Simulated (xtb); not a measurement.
Here is a job for xtb.
```
$ xtb mol.xyz --gfn 2 --opt --json

# file mol.xyz
5

Si     0.02295995     0.02997714     0.00910716
H      0.88241427     0.80600841     0.85588582
H     -0.84757610    -0.79916936     0.85104519
H     -0.87322967     0.83531609    -0.87232502
H      0.80459318    -0.87908505    -0.84749084
```

Q: What does this run give for the HOMO-LUMO gap, dipole moment, total energy at the end of the optimisation?

A: 
```json
{
 "HOMO-LUMO gap": "6.70 eV",
 "dipole_moment": "0.01 D",
 "total_energy_at_the_end_of_the_optimisation": "-3.7639 Eh"
}
```
